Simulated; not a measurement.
`[GaH2][N]1BC1` + CH₃NH₂ → `C[NH][GaH2]` + `B1CN1` at 400 K and 1 bar (ligand exchange at a Ga–N bond).

Computed with an electronic-structure code on PBE0-D4/def2-TZVP structures; ΔE is electronic, products minus reactants. CCSD(T)/CBS is the MP2 limit (def2-TZVPP, def2-QZVPP) plus CCSD(T) − MP2 in def2-TZVPP, frozen cores. This one scheme is used for every species. For Ga outer-core shells are correlated without core-valence functions, which leaves a few kJ/mol of doubt a bond. Scalar relativity is left out up to krypton.

```tsv
species	CCSD(T)/CBS energy (Eh)	H − E (kJ/mol)	S (J/(mol·K))
`[GaH2][N]1BC1`	-2044.47092	179.4	349.7
CH₃NH₂	-95.75281	185.4	256.0
`C[NH][GaH2]`	-2020.30020	203.2	329.7
`B1CN1`	-119.91915	159.9	273.3
```

H − E and S are ideal-gas, rigid-rotor, harmonic terms from PBE0-D4/def2-TZVP. 1 Eh = 2625.50 kJ/mol, R = 8.31446 J/(mol·K).

**Question.** By hand: ΔE, ΔH, ΔS and ΔG.

**Answer.** ΔE = (-2020.30020) + (-119.91915) − (-2044.47092) − (-95.75281) = 0.00438 Eh = 11.5 kJ/mol. Δ(H − E) = 203.2 + 159.9 − 179.4 − 185.4 = -1.7, so ΔH = 9.8 kJ/mol. ΔS = 329.7 + 273.3 − 349.7 − 256.0 = -2.7 J/(mol·K). ΔG = 9.8 − 400 × (-2.7)/1000 = 10.9 kJ/mol.

**Question.** By hand: the equilibrium constant, and the temperature at which ΔG would vanish if ΔH and ΔS stayed fixed.

**Answer.** log₁₀ K = −ΔG/(RT ln 10) = -1.4. ΔH and −TΔS have one sign here, so there is no such temperature.

The number of gas molecules stays the same, so ΔS is small and ΔH decides. A doubt of 5 kJ/mol in ΔE shifts log₁₀ K by 0.7 here. These are equilibria of isolated gas molecules and say nothing of rates. Largest T1 diagnostic: 0.015 (customary marks: 0.02 for closed shells, 0.045 for open ones).

ΔS is within the doubt of such terms, so its sign, and with it that verdict, could turn.

Wall times of runs on species here (7 to 9 atoms): PBE0-D4/def2-TZVPP single point (4 runs), 1.1 to 4.2 s each on 2 to 4 threads; MP2/def2-QZVPP single point (2 runs), 4.9 to 29 s each on 2 threads; CCSD(T)/def2-TZVPP single point (4 runs), 7 s to 2.3 min each on 2 to 4 threads; CCSD(T)/def2-QZVPP single point, 8.6 min on 2 threads. They ran on Arm Neoverse V1 or Intel Xeon Platinum 8581C (where recorded). Some hosts were shared, and the program was a development build.
